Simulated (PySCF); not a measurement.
# From computed data to an observable: chemical shift, span and skew from a shielding tensor

1-fluoro-1-methoxyethene (C₃H₅FO), SMILES O(C)C(F)=C. Atoms are numbered in the order given.

```xyz
10

C     -0.5295    -1.8042     0.0000
C     -0.0399    -0.5611     0.0000
F      1.2806    -0.3261     0.0000
O     -0.7728     0.5548     0.0000
C     -0.1039     1.8101     0.0000
H     -1.6078    -1.9552     0.0000
H      0.1556    -2.6500     0.0000
H     -0.8971     2.5671     0.0000
H      0.5233     1.9333     0.8972
H      0.5233     1.9333    -0.8972
```

Coordinates come from a r2SCAN-D4/def2-SVP optimisation. The geometry has at least one imaginary mode, so it is a saddle point at that level. The values are those of a single conformer.

GIAO shieldings from PBE/pcSseg-1 (PySCF), non-relativistic, no solvent. The symmetric part of the tensor of C1 has the principal values 55.5, 147.7, 159.3 ppm. The same nucleus in TMS has σ = 182.0 ppm at this level (PySCF, at its B3LYP-D3(BJ)/def2-TZVP geometry).

Q: Work out the isotropic shielding, the ¹³C shift against TMS, the span and the skew.

A: 
σ(iso) = (σ11 + σ22 + σ33)/3 = 120.8 ppm. δ = σ(ref) − σ(iso) = 182.0 − (120.8) = 61.2 ppm.
Span Ω = σ33 − σ11 = 103.8 ppm. Skew κ = 3(σ(iso) − σ22)/Ω = -0.78. Tumbling in solution averages the tensor to δ; in a static solid the shielding alone would spread this spin-1/2 line over Ω.
